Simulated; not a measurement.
## Nudged elastic band run: Cl$_{2}$H$_{6}$NPSi

input.yaml

```yaml
crystal:
  periodic: [false, false, false]
  atoms:
    - { symbol: Si, position_ang: [-0.215105, 0.335968, -0.138451] }
    - { symbol: H, position_ang: [-0.452241, 0.461557, 1.330513] }
    - { symbol: Cl, position_ang: [1.83583, 0.435027, -0.417356] }
    - { symbol: Cl, position_ang: [-1.022718, 1.914174, -1.166463] }
    - { symbol: "N", position_ang: [-0.954715, -1.077098, -0.731569] }
    - { symbol: H, position_ang: [-0.809296, -1.96125, -0.231878] }
    - { symbol: H, position_ang: [-1.10761, -1.207144, -1.736179] }
    - { symbol: P, position_ang: [1.955437, -2.529159, 1.205423] }
    - { symbol: H, position_ang: [1.284529, -3.723027, 1.672634] }
    - { symbol: H, position_ang: [1.24671, -2.554519, -0.051519] }
    - { symbol: H, position_ang: [0.952377, -1.678831, 1.806143] }
basis:
  gaussian: { orbitals: def2-SVP }
hamiltonian:
  xc: lda
neb:
  order_check: false
  images: 6
  f_tol: 0.05
  max_iterations: 60
  climbing: false
  final_atoms:
    - { symbol: Si, position_ang: [0.4152108, -0.59026173, -0.53111573] }
    - { symbol: H, position_ang: [-0.03795437, -0.00860984, 2.71929427] }
    - { symbol: Cl, position_ang: [1.81135979, 0.1680708, -1.86122541] }
    - { symbol: Cl, position_ang: [-0.47941946, 1.04344913, 0.35534561] }
    - { symbol: "N", position_ang: [-0.86353447, -1.45537028, -1.25412395] }
    - { symbol: H, position_ang: [-0.69206073, -2.36988228, -1.6830357] }
    - { symbol: H, position_ang: [-1.61910013, -0.93956756, -1.71879024] }
    - { symbol: P, position_ang: [1.60430968, -1.77314909, 0.94776529] }
    - { symbol: H, position_ang: [0.4459154, -2.55075074, 1.31786583] }
    - { symbol: H, position_ang: [1.963203, -2.6920412, -0.11016084] }
    - { symbol: H, position_ang: [0.1652685, -0.41618921, 3.35947888] }
  initial_path:
    images:
      - { positions_ang: [[-0.215105, 0.335968, -0.138451], [-0.452241, 0.461557, 1.330513], [1.83583, 0.435027, -0.417356], [-1.022718, 1.914174, -1.166463], [-0.954715, -1.077098, -0.731569], [-0.809296, -1.96125, -0.231878], [-1.10761, -1.207144, -1.736179], [1.955437, -2.529159, 1.205423], [1.284529, -3.723027, 1.672634], [1.24671, -2.554519, -0.051519], [0.952377, -1.678831, 1.806143]] }
      - { positions_ang: [[-0.14708315, 0.24069722, -0.1041458], [-0.32987808, 0.33653554, 1.46204674], [1.89672345, 0.29875413, -0.49093398], [-0.99611786, 1.86721206, -1.05416306], [-0.92341736, -1.19051091, -0.70247465], [-0.98055239, -1.99305866, -0.15433699], [-1.01621765, -1.35828202, -1.71303031], [1.75690584, -2.37127834, 1.09516553], [1.04506968, -3.55448468, 1.39278682], [1.58997045, -2.43874943, -0.0195249], [0.81779506, -1.42113691, 1.8299086]] }
      - { positions_ang: [[-0.07906129, 0.14542644, -0.0698406], [-0.20751516, 0.21151407, 1.59358048], [1.95761691, 0.16248126, -0.56451195], [-0.96951772, 1.82025012, -0.94186313], [-0.89211973, -1.30392381, -0.6733803], [-1.15180877, -2.02486733, -0.07679598], [-0.92482529, -1.50942004, -1.68988162], [1.55837468, -2.21339768, 0.98490806], [0.80561036, -3.38594237, 1.11293964], [1.93323089, -2.32297985, 0.01246921], [0.68321312, -1.16344281, 1.8536742]] }
      - { positions_ang: [[-0.01103944, 0.05015567, -0.03553541], [-0.08515224, 0.08649261, 1.72511421], [2.01851036, 0.02620838, -0.63808993], [-0.94291757, 1.77328818, -0.82956319], [-0.86082209, -1.41733672, -0.64428594], [-1.32306516, -2.05667599, 0.00074504], [-0.83343294, -1.66055806, -1.66673294], [1.35984352, -2.05551702, 0.87465059], [0.56615104, -3.21740005, 0.83309246], [2.27649134, -2.20721028, 0.04446331], [0.54863119, -0.90574872, 1.8774398]] }
      - { positions_ang: [[0.07900568, -0.08216287, -0.09163037], [-0.02596843, 0.01932592, 1.92351154], [2.01501462, -0.01192822, -0.84435699], [-0.8653035, 1.64889891, -0.61216196], [-0.8477963, -1.47137562, -0.71893665], [-1.30631726, -2.11505203, -0.20656321], [-0.90650296, -1.62233286, -1.66424883], [1.30968247, -1.9475156, 0.83784234], [0.44634909, -3.04993201, 0.78241129], [2.37884748, -2.2268563, 0.0360859], [0.43618712, -0.72537132, 2.09934493]] }
      - { positions_ang: [[0.19107405, -0.25152916, -0.23812549], [-0.02996374, 0.010014, 2.18877245], [1.94712967, 0.04807146, -1.18331313], [-0.73667549, 1.44708232, -0.28965944], [-0.85304236, -1.46604051, -0.89733242], [-1.10156509, -2.19999545, -0.69872071], [-1.14403535, -1.39474443, -1.6824293], [1.40789154, -1.88939343, 0.87448332], [0.44620453, -2.88353825, 0.96089614], [2.24029932, -2.38191794, -0.01266301], [0.34588091, -0.62231062, 2.51938958]] }
      - { positions_ang: [[0.30314242, -0.42089544, -0.38462061], [-0.03395906, 0.00070208, 2.45403336], [1.87924473, 0.10807113, -1.52226927], [-0.60804747, 1.24526572, 0.03284309], [-0.85828841, -1.46070539, -1.07572819], [-0.89681291, -2.28493886, -1.1908782], [-1.38156774, -1.167156, -1.70060977], [1.50610061, -1.83127126, 0.9111243], [0.44605996, -2.71714449, 1.13938098], [2.10175116, -2.53697957, -0.06141192], [0.25557471, -0.51924991, 2.93943423]] }
      - { positions_ang: [[0.4152108, -0.59026173, -0.53111573], [-0.03795437, -0.00860984, 2.71929427], [1.81135979, 0.1680708, -1.86122541], [-0.47941946, 1.04344913, 0.35534561], [-0.86353447, -1.45537028, -1.25412395], [-0.69206073, -2.36988228, -1.6830357], [-1.61910013, -0.93956756, -1.71879024], [1.60430968, -1.77314909, 0.94776529], [0.4459154, -2.55075074, 1.31786583], [1.963203, -2.6920412, -0.11016084], [0.1652685, -0.41618921, 3.35947888]] }
```

Launched with:

```bash
$ dft run input.yaml --threads 4 --pin off --max-ram 5120MiB --backend cpu --events-out ev --progress --plain --runs-dir out
```

Output, in part (warnings, iteration lines, the closing report on the highest movable image, with atoms numbered from 0):

```
NEB end point (image 0): max|allowed force component| = 2.132e-2 eV/Å (the criterion of neb.relax_end_points is 1.000e-2)
NEB end point (image 7): max|allowed force component| = 1.861e-2 eV/Å (the criterion of neb.relax_end_points is 1.000e-2)
NEB iter   1: max|band force component| = 2.230e1 eV/Å  barrier→ = 5.3733 eV  barrier← = 5.3671 eV  Δτ_max = 0.2000 Å  (243 SCF iters)
NEB iter   2: max|band force component| = 8.029e0 eV/Å  barrier→ = 3.1715 eV  barrier← = 3.1654 eV  Δτ_max = 0.2000 Å  (199 SCF iters)
NEB iter   3: max|band force component| = 3.839e0 eV/Å  barrier→ = 2.8084 eV  barrier← = 2.8023 eV  Δτ_max = 0.1925 Å  (183 SCF iters)
NEB iter   4: max|band force component| = 1.415e0 eV/Å  barrier→ = 2.4648 eV  barrier← = 2.4586 eV  Δτ_max = 0.1970 Å  (181 SCF iters)
NEB iter   5: max|band force component| = 9.950e-1 eV/Å  barrier→ = 2.0182 eV  barrier← = 2.0120 eV  Δτ_max = 0.2000 Å  (172 SCF iters)
NEB iter   6: max|band force component| = 1.326e0 eV/Å  barrier→ = 1.6760 eV  barrier← = 1.6699 eV  Δτ_max = 0.1017 Å  (181 SCF iters)
NEB iter   7: max|band force component| = 1.962e0 eV/Å  barrier→ = 1.4788 eV  barrier← = 1.4727 eV  Δτ_max = 0.0501 Å  (166 SCF iters)
NEB iter   8: max|band force component| = 7.690e-1 eV/Å  barrier→ = 1.4230 eV  barrier← = 1.4169 eV  Δτ_max = 0.0998 Å  (166 SCF iters)
NEB iter   9: max|band force component| = 4.687e-1 eV/Å  barrier→ = 1.3764 eV  barrier← = 1.3703 eV  Δτ_max = 0.1004 Å  (168 SCF iters)
NEB iter  10: max|band force component| = 3.328e-1 eV/Å  barrier→ = 1.4025 eV  barrier← = 1.3964 eV  Δτ_max = 0.0999 Å  (166 SCF iters)
NEB iter  11: max|band force component| = 2.447e-1 eV/Å  barrier→ = 1.4391 eV  barrier← = 1.4329 eV  Δτ_max = 0.0844 Å  (168 SCF iters)
NEB iter  12: max|band force component| = 2.195e-1 eV/Å  barrier→ = 1.4499 eV  barrier← = 1.4438 eV  Δτ_max = 0.1009 Å  (171 SCF iters)
NEB iter  13: max|band force component| = 1.285e-1 eV/Å  barrier→ = 1.4703 eV  barrier← = 1.4641 eV  Δτ_max = 0.0793 Å  (168 SCF iters)
NEB iter  14: max|band force component| = 1.948e-1 eV/Å  barrier→ = 1.5094 eV  barrier← = 1.5033 eV  Δτ_max = 0.0396 Å  (166 SCF iters)
NEB iter  15: max|band force component| = 1.611e-1 eV/Å  barrier→ = 1.5201 eV  barrier← = 1.5140 eV  Δτ_max = 0.0397 Å  (170 SCF iters)
NEB iter  16: max|band force component| = 1.075e-1 eV/Å  barrier→ = 1.5425 eV  barrier← = 1.5364 eV  Δτ_max = 0.0397 Å  (168 SCF iters)
NEB iter  17: max|band force component| = 1.116e-1 eV/Å  barrier→ = 1.5623 eV  barrier← = 1.5561 eV  Δτ_max = 0.0198 Å  (166 SCF iters)
NEB iter  18: max|band force component| = 6.786e-2 eV/Å  barrier→ = 1.5736 eV  barrier← = 1.5674 eV  Δτ_max = 0.0198 Å  (173 SCF iters)
NEB iter  19: max|band force component| = 6.741e-2 eV/Å  barrier→ = 1.5854 eV  barrier← = 1.5792 eV  Δτ_max = 0.0099 Å  (171 SCF iters)
NEB iter  20: max|band force component| = 6.656e-2 eV/Å  barrier→ = 1.5979 eV  barrier← = 1.5917 eV  Δτ_max = 0.0099 Å  (172 SCF iters)
NEB iter  21: max|band force component| = 6.104e-2 eV/Å  barrier→ = 1.6121 eV  barrier← = 1.6059 eV  Δτ_max = 0.0099 Å  (173 SCF iters)
NEB iter  22: max|band force component| = 4.399e-2 eV/Å  barrier→ = 1.6252 eV  barrier← = 1.6190 eV  Δτ_max = 0.0000 Å  (339 SCF iters)
Total energy: -43625.98608553 eV, -1603.2254178879 hartree
Atom 0 at     0.325560    -0.463192    -0.122391 Å, force     0.166235    -0.276269    -0.134080 eV/Å
Atom 1 at    -0.096568     0.366176     1.523408 Å, force    -0.070022     0.079625     0.297468 eV/Å
Atom 2 at     2.192339     0.458227    -0.383024 Å, force     0.055818    -0.055052    -0.280432 eV/Å
Atom 3 at    -0.765774     1.311418    -0.659775 Å, force     0.134194    -0.149884     0.308708 eV/Å
Atom 4 at    -0.911442    -1.461717    -0.705987 Å, force     0.038291    -0.062648    -0.156271 eV/Å
Atom 5 at    -0.838165    -2.474046    -0.573689 Å, force    -0.080641    -0.074596    -0.129826 eV/Å
Atom 6 at    -1.730893    -1.096568    -1.201571 Å, force    -0.024780    -0.035314    -0.095891 eV/Å
Atom 7 at     1.424204    -2.163352     1.104549 Å, force    -0.039365     0.166999    -0.132428 eV/Å
Atom 8 at     0.518440    -3.270665     0.877871 Å, force     0.013613     0.041980    -0.029735 eV/Å
Atom 9 at     2.275938    -2.454656    -0.011273 Å, force     0.069206    -0.114959    -0.034270 eV/Å
Atom 10 at     0.319558    -0.335929     1.693180 Å, force    -0.262548     0.480119     0.386757 eV/Å
Dipole moment:    -0.405537    -0.453042    -0.003942 e Å
```

It converged. No image climbed, so the highest image needn't sit at the top of the path. The orbitals stay closed-shell, which can raise the energy where a bond breaks towards radicals; this wasn't checked here.

Final band (atoms are numbered from 1 in the order of the input):

| image | path coordinate (Å) | energy (eV) | Si1–H2 (Å) | P8–H11 (Å) | Si1–P8 (Å) |
| --- | --- | --- | --- | --- | --- |
| 0 | 0.00 | 0.00 | 1.49 | 1.45 | 3.84 |
| 1 | 1.15 | 0.01 | 1.49 | 1.44 | 4.09 |
| 2 | 2.30 | 0.01 | 1.49 | 1.45 | 3.79 |
| 3 | 3.45 | 0.73 | 1.52 | 1.53 | 3.04 |
| 4 | 4.60 | 1.63 | 1.89 | 2.21 | 2.37 |
| 5 | 5.74 | 0.80 | 2.48 | 2.45 | 2.29 |
| 6 | 6.89 | 0.16 | 2.96 | 2.63 | 2.25 |
| 7 | 8.03 | 0.01 | 3.33 | 3.12 | 2.24 |

Run time: 2.2 min on 4 threads of Intel(R) Xeon(R) Platinum 8259CL CPU @ 2.50GHz (Skylake/Cascade Lake), with other jobs on the host, peak memory 0.2 GiB.
